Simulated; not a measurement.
Problem. The astatine ion At4+, 81 electrons, occupied as [Xe] 4f14 5d10 6s1.5 6p1.5 (fractional occupations, a model configuration). All-electron calculation, scalar-relativistic Kohn-Sham, LDA (Slater exchange, Perdew-Wang correlation), spin-polarised, spherical densities, point nucleus; open shells are filled with parallel spins first (spin-orbit coupling, left out, can overturn this in heavy ions). Program: a radial shooting solver on a logarithmic mesh with Libxc functionals. Some entries of the table are withheld. Estimate them.

| orbital | occ. | eigenvalue (eV) | <1/r> (bohr^-1) | <r> (bohr) |
|---|---|---|---|---|
| 1s up | 1 | -95914.93 | 107.3 | 0.01529 |
| 1s down | 1 | -95914.86 | 107.3 | 0.01529 |
| 2s up | 1 | -17425.29 | 25.23 | 0.06431 |
| 2s down | 1 | -17425.26 | 25.23 | 0.06431 |
| 2p up | 3 | -14827.62 | 21.85 | 0.05884 |
| 2p down | 3 | -14827.57 | 21.85 | 0.05884 |
| 3s up | 1 | -4284.128 | 9.338 | 0.1660 |
| 3s down | 1 | -4284.085 | 9.338 | 0.1660 |
| 3p up | 3 | -3547.513 | 8.369 | 0.1686 |
| 3p down | 3 | -3547.468 | 8.369 | 0.1686 |
| 3d up | 5 | -2830.724 | 7.832 | 0.1529 |
| 3d down | 5 | -2830.682 | 7.832 | 0.1529 |
| 4s up | 1 | -1041.449 | 4.042 | 0.3634 |
| 4s down | 1 | -1041.383 | 4.043 | 0.3634 |
| 4p up | 3 | -800.2336 | 3.611 | 0.3887 |
| 4p down | 3 | -800.1610 | 3.611 | 0.3887 |
| 4d up | 5 | -531.9906 | 3.255 | 0.4066 |
| 4d down | 5 | -531.9107 | 3.255 | 0.4066 |
| 4f up | 7 | -238.3106 | 2.884 | 0.4177 |
| 4f down | 7 | -238.2248 | 2.884 | 0.4176 |
| 5s up | 1 | -229.9394 | 1.748 | 0.7873 |
| 5s down | 1 | -229.7609 | 1.748 | 0.7870 |
| 5p up | 3 | -160.0124 | 1.504 | 0.8934 |
| 5p down | 3 | -159.7882 | 1.505 | 0.8923 |
| 5d up | 5 | -82.4926 | 1.181 | 1.111 |
| 5d down | 5 | -82.0171 | 1.187 | 1.104 |
| 6s up | 1 | -59.5643 | (1) | 1.806 |
| 6s down | 0.5 | -57.9997 | (2) | 1.798 |
| 6p up | 1.5 | -43.6218 | 0.5922 | 2.154 |
| 6p down | 0 | -41.9133 | 0.5915 | 2.161 |

Solution. 
(1) 6s up <1/r> (bohr^-1): 0.7158
(2) 6s down <1/r> (bohr^-1): 0.7212

The run behind this needed 0.49 s on one thread (processor not recorded).
